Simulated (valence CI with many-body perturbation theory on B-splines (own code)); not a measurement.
## Rg⁷⁹⁺: input, log and results

Calculated by relativistic CI+MBPT: four valence electrons over a frozen Dirac-Fock core [Ar] 3d10, radial functions for each j: 6 s, 6 p, 5 d, 3 f, 1 g, with the one-electron correlation potential Σ1 (screened to all orders), the two-electron term Σ2, the three-electron term Σ3, Breit, model QED; selected single and double excitations, second order for the rest, scaled by the run's own slope (own B-spline code, finite nucleus).

Command, and the settings that its task file holds:

```sh
python run_cv.py task.json out
```

```
atom Rg  Z=111  mass_number=282  rms_radius_fm=6.0522
core [Ar] 3d10
valence 4s2 4p2
avg = 1
basis = S
breit = 1
cap = 10000
capref = 1200
cscale = 1
de = 0.0
dress = 0
eps = 2e-08
extrap = 1
h = 0.27
hh = 1
l2 = 3
lcore = 6
maxit = 60
n2 = 5
natural = 1
nlev = 21
nno = [3, 3, 3, 2, 1]
nroot = 26
nsp = [3, 3, 2, 1, 0]
pt2 = 1
qed = 1
rpa = 1
s1 = 1
s2 = 3
s3 = 1
screen = 1
tol = 2e-05
whole = 1
```

It took 24 s on 1 thread of Intel(R) Xeon(R) Platinum 8375C CPU @ 2.90GHz (Ice Lake), with other jobs on the host.

Log. The first blocks belong to the next ion, which gives the ionisation energy. Fields: 2J, parity (1 odd), roots, reference size, generating configurations, candidates as configurations/state functions, variational space P, stored matrix elements, Davidson steps; e2 is the range of second-order energies in hartree. The first line gives the box (bohr), its intervals, the orbitals and the steps of their self-consistent field. Window is the range of levels sought, series limit the energy at which the first omitted orbital would enter, core excitation an estimate of the first excitation out of the core, left out the lowest levels not solved, and shifts from estimates the range by which levels moved from their first estimate, all in cm⁻¹.

```
rmax 1.4 intervals 54 orbitals 36 references ['4s2 4p2', '4s2 4p 4d', '4s 4p3', '4s2 4p 4f', '4s2 4d2'] scf 3 t 1.0
2J=1 par=1 roots 2 ref 23 generators 2 cand 661/951 P 532/798 nnz 0 it 0
2J=1 par=1 roots 2 ref 23 generators 4 cand 628/914 P 623/918 nnz 0 it 0
   second order: generators 9 cand 747/1129 e2 -0.00000 -0.00000
reference levels 428, estimated 130, window 15651552 1/cm; series limit 30573783, core excitation 32230240
2J=0 par=0 roots 3 ref 22 generators 7 cand 1546/2585 P 1740/2689 nnz 6.3e+05 it 3
2J=0 par=0 roots 3 ref 22 generators 9 cand 1440/2417 P 1922/3019 nnz 7.8e+05 it 4
   second order: generators 16 cand 2577/4836 e2 -0.00002 -0.00000
2J=2 par=0 roots 3 ref 35 generators 3 cand 1373/5000 P 1127/3547 nnz 1.4e+06 it 4
2J=2 par=0 roots 3 ref 35 generators 7 cand 3014/13835 P 1795/6331 nnz 4.5e+06 it 4
   second order: generators 12 cand 3080/14851 e2 -0.00001 -0.00000
2J=4 par=0 roots 6 ref 55 generators 8 cand 3033/15741 P 1184/3575 nnz 1.3e+06 it 4
2J=4 par=0 roots 6 ref 55 generators 15 cand 4190/25150 P 2484/9849 nnz 8.6e+06 it 5
   second order: generators 30 cand 3811/26943 e2 -0.00004 -0.00001
2J=4 par=1 roots 7 ref 57 generators 8 cand 3090/15678 P 1076/3577 nnz 1.4e+06 it 5
2J=4 par=1 roots 7 ref 57 generators 16 cand 4433/25914 P 2471/10000 nnz 8.8e+06 it 7
   second order: generators 27 cand 4665/32999 e2 -0.00002 -0.00000
2J=2 par=1 roots 4 ref 44 generators 6 cand 2072/8328 P 1278/3558 nnz 1.3e+06 it 5
2J=2 par=1 roots 4 ref 44 generators 13 cand 2974/12607 P 2057/6349 nnz 3.9e+06 it 5
   second order: generators 19 cand 3787/17795 e2 -0.00002 -0.00001
2J=6 par=1 roots 5 ref 53 generators 7 cand 3411/18513 P 1110/3568 nnz 1.3e+06 it 4
2J=6 par=1 roots 5 ref 53 generators 14 cand 4298/27578 P 2408/9993 nnz 8.6e+06 it 5
   second order: generators 27 cand 3752/29237 e2 -0.00004 -0.00002
2J=6 par=0 roots 4 ref 40 generators 6 cand 3465/20465 P 961/3542 nnz 1.4e+06 it 4
2J=6 par=0 roots 4 ref 40 generators 10 cand 4191/27792 P 2211/10000 nnz 9e+06 it 5
   second order: generators 21 cand 4287/31621 e2 -0.00006 -0.00001
2J=8 par=0 roots 2 ref 31 generators 4 cand 2577/15180 P 1076/3538 nnz 1.4e+06 it 4
2J=8 par=0 roots 2 ref 31 generators 9 cand 3787/24159 P 1871/7554 nnz 5.7e+06 it 5
   second order: generators 16 cand 3675/26264 e2 -0.00003 -0.00001
2J=8 par=1 roots 2 ref 37 generators 3 cand 1846/9567 P 960/3548 nnz 1.4e+06 it 4
2J=8 par=1 roots 2 ref 37 generators 7 cand 3339/20138 P 1576/6502 nnz 4.6e+06 it 5
   second order: generators 13 cand 4120/25815 e2 -0.00002 -0.00002
2J=0 par=1 roots 2 ref 16 generators 4 cand 1322/2061 P 1836/2884 nnz 7.4e+05 it 3
2J=0 par=1 roots 2 ref 16 generators 9 cand 2448/4668 P 1968/3088 nnz 8.2e+05 it 4
   second order: generators 13 cand 2907/5385 e2 -0.00001 -0.00000
left out: unestimated 22681926, estimated 17087797, shifts from estimates -0 to 64
operators 1.8
```

The Davidson iterations converged. The settings are bad on purpose, so the numbers may not be properties of the ion.

The last digits are not significant, and no measured levels were compared; by estimate large intervals hold to a few tenths of a per cent, small ones and those within an open d or f shell to about a per cent. The start configuration was taken from a lighter ion of the sequence.

* Valence energy: -1132.868 hartree
* Ionisation energy: 7443.4 eV
* Reference configurations for the orbitals: 4s2 4p2, 4s2 4p 4d, 4s 4p3, 4s2 4p 4f, 4s2 4d2
* Radial orbitals: 36
* Box radius: 1.433 bohr
* Largest variational space: 10000
* Lowest levels: (4s^2 4p1/2^2) J=0 0.0, (4s^2 4p1/2 4p3/2) J=1 898.7, (4s^2 4p1/2 4p3/2) J=2 905.4, (4s 4p1/2^2 4p3/2) J=2 1106.2, (4s 4p1/2^2 4p3/2) J=1 1128.9, (4s^2 4p1/2 4d3/2) J=2 1189.0, (4s^2 4p1/2 4d3/2) J=1 1221.2, (4s^2 4p1/2 4d5/2) J=2 1368.5, (4s^2 4p1/2 4d5/2) J=3 1371.4, (4s 4p1/2^2 4d3/2) J=1 1398.6, (4s 4p1/2^2 4d3/2) J=2 1406.1, (4s 4p1/2^2 4d5/2) J=3 1574.0, (4s 4p1/2^2 4d5/2) J=2 1587.9, (4s^2 4p1/2 4f5/2) J=3 1673.6 eV

Levels are named by their leading jj configuration (3d3/2^4 stands for four electrons in 3d with j = 3/2), which in mixed levels can hold well under half, so a name can repeat and another be missing.
